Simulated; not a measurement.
A set of 12 reactions (ligand exchange), with CCSD(T)/CBS values in kJ/mol:

```csv
reaction,ΔE
`OBS[SiH3]` + CH₃SH → `CSBO` + `[SiH3]S`,-4.7
`[OH][Mo]([F])(=[S])([Cl])[Cl]` + H–F → `[F][Mo]([F])(=[S])([Cl])[Cl]` + H₂O,-19.0
`[AlH2][CH]([AlH2])[GeH3]` + `CNC` → `C[N](C)[AlH2]` + `[AlH2][CH2][GeH3]`,-61.6
`OC(F)[SiH3]` + `O[Si]F` → `F[Si]O[SiH3]` + `OCF`,-128.9
`OCOC[SiH3]` + `[OH][Ga]([OH])[Cl]` → `[OH][Ga]([Cl])[O][SiH3]` + `COCO`,-120.2
`CB(S)C(N)F` + H₂S → `CB(S)S` + `NCF`,-76.6
`[SiH3]NCBCl` + `[SiH3][SeH]` → `[SiH3][Se]BCl` + `CN[SiH3]`,-76.1
`F[CH]([SiH3])[GeH3]` + `[CH3][AlH][SH]` → `[CH3][AlH][S][SiH3]` + `F[CH2][GeH3]`,-73.8
`O[SiH2]C[SiH](O)O` + NH₃ → `N[SiH](O)O` + `C[SiH2]O`,-46.3
`[Cl][Hf]([Cl])([Cl])[Cl]` + `C[SeH]` → `C[Se][Hf]([Cl])([Cl])[Cl]` + HCl,56.4
`Cl[SiH2][SiH2][GeH3]` + NH₃ → `N[SiH2][SiH2]Cl` + GeH₄,-13.5
`CC#C[SiH3]` + `[OH][Cd][F]` → `[F][Cd][O][SiH3]` + `C#CC`,-64.2
```

Program: an electronic-structure code. Geometries: PBE0-D4/def2-TZVP. ΔE: electronic, gas phase. CBS: MP2 limit from def2 TZ/QZ plus the TZ coupled-cluster correction, frozen cores. This one scheme is used for every species. Functionals use def2-TZVPP. B3LYP here is the variant with VWN-RPA as its local correlation; programs differ in this. def2 core potentials past Kr. For Cd, Ga, Ge, Hf, Mo, Se outer-core shells are correlated without core-valence functions, which leaves a few kJ/mol of doubt a bond. Scalar relativity is left out up to krypton. One conformer a species, not always the lowest.

Task: Give the mean, mean absolute and largest difference (level minus CCSD(T)/CBS, kJ/mol) for: PBE-D4, PBE0-D4, ωB97M-V, PBE0, B3LYP, MP2/def2-TZVPP, SCS-MP2/def2-TZVPP, CCSD/def2-TZVPP, CCSD(T)/def2-TZVPP, HF/def2-QZVPP, MP2/def2-QZVPP, SCS-MP2/def2-QZVPP, MP2/CBS(def2), CCSD/CBS(def2). (Estimate.)

Result: the program gave:
```tsv
level	mean	mean absolute	largest
PBE-D4	5.5	7.3	18.7
PBE0-D4	3.0	4.6	9.4
ωB97M-V	1.0	4.2	8.9
PBE0	2.4	4.8	9.9
B3LYP	-1.2	6.1	18.7
MP2/def2-TZVPP	-3.2	4.2	-7.4
SCS-MP2/def2-TZVPP	-4.2	4.5	-9.0
CCSD/def2-TZVPP	-1.6	3.3	-6.5
CCSD(T)/def2-TZVPP	-0.6	1.3	-3.2
HF/def2-QZVPP	-9.7	16.8	32.4
MP2/def2-QZVPP	-3.1	3.8	-6.6
SCS-MP2/def2-QZVPP	-4.1	4.4	-9.1
MP2/CBS(def2)	-2.6	3.7	-6.9
CCSD/CBS(def2)	-0.9	2.3	5.3
```

The largest T1 diagnostic in the set is 0.024, for `[OH][Mo]([F])(=[S])([Cl])[Cl]` (customary mark 0.02).

CCSD(T)/CBS is a level of theory with its own doubt, and the functionals carry their triple-zeta basis error, so these figures describe this set and don't rank the functionals.

Wall times of runs on species here (2 to 14 atoms): PBE-D4/def2-TZVPP single point (47 runs), 0.2 to 33 s each on 2 to 8 threads, plus one NVIDIA H100 GPU for 2 of the runs; wB97M-V/def2-TZVPP single point (47 runs), 0.55 s to 2.6 min each on 2 to 8 threads, plus one NVIDIA H100 GPU for 2 of the runs; MP2/def2-QZVPP single point (32 runs), 4.3 to 92 s each on 2 to 8 threads, plus one NVIDIA H100 GPU for 4 of the runs; PBE0-D4/def2-TZVP vibrational analysis (35 runs), 0.8 s to 5.2 min each on 2 to 8 threads. They ran on various AMD EPYC, Arm Neoverse and Intel Xeon processors (where recorded). Some hosts and some GPUs were shared, and the program was a development build.
